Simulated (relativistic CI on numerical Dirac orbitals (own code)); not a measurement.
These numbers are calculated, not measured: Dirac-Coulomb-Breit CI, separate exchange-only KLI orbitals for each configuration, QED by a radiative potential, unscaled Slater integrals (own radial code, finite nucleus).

CI space (outside the closed core [Ar]): 3d10.4s, 3d10.4p, 3d10.4d, 3d10.4f, 3d10.5s, 3d10.5p, 3d10.5d, 3d10.5f, 3d9.4s2, 3d10.5g, 3d9.4p2, 3d8.4s.4p2, 3d10.6s, 3d9.4p.4d, 3d9.4s.4p, 3d10.6p, 3d8.4s.4d2, 3d9.4p.4f, 3d10.6d, 3d10.6f, 3d9.4d2, 3d8.4s.4f2, 3d9.4s.4d, 3d9.4d.4f, 3d10.7s, 3d9.4f2, 3d9.4s.4f, 3d10.8s, 3d8.4s2.4p, 3d8.4s2.4d, 3d9.4s.5s, 3d8.4s2.4f, 3d9.4s.5p, 3d8.4s.4p.4d, 3d9.4s.5d, 3d8.4s.4p.4f. Levels of other configurations are missing.

At this charge energies of transitions that change n are usually good to better than 1 %, and those within a shell (Δn = 0) to a few per cent.

Outline of the computed level scheme of Mt LXXXI. Lowest level of each configuration: 3d10.4s 2S_1/2 at 0.00 eV; 3d10.4p 2P°_1/2 at 201.49 eV; 3d10.4d 2D_3/2 at 1310.82 eV; 3d10.4f 2F°_5/2 at 1743.99 eV; 3d10.5s 2S_1/2 at 3015.89 eV; 3d10.5p 2P°_1/2 at 3113.49 eV; 3d10.5d 2D_3/2 at 3645.44 eV; 3d9.4s2 2D_5/2 at 3754.29 eV; 3d10.5f 2F°_5/2 at 3847.46 eV.

Some strong electric-dipole decays among the lowest 16 levels: 3d10.5f 2F°_7/2 → 3d10.4d 2D_5/2 (1.1e+14 s⁻¹); 3d10.5f 2F°_5/2 → 3d10.4d 2D_3/2 (1.0e+14 s⁻¹); 3d10.5s 2S_1/2 → 3d10.4p 2P°_3/2 (7.9e+13 s⁻¹); 3d10.5d 2D_5/2 → 3d10.4p 2P°_3/2 (5.6e+13 s⁻¹); 3d10.5p 2P°_1/2 → 3d10.4s 2S_1/2 (5.3e+13 s⁻¹); 3d10.5p 2P°_1/2 → 3d10.4d 2D_3/2 (4.3e+13 s⁻¹); 3d10.5s 2S_1/2 → 3d10.4p 2P°_1/2 (2.3e+13 s⁻¹); 3d10.4d 2D_3/2 → 3d10.4p 2P°_1/2 (2.2e+13 s⁻¹).

LS names give the leading component of a level, which can be under half, so a name can repeat, a term be missing and a line seem to break the LS rules.

Time and hardware: the calculation behind this took 7.4 s on one thread (processor not recorded).
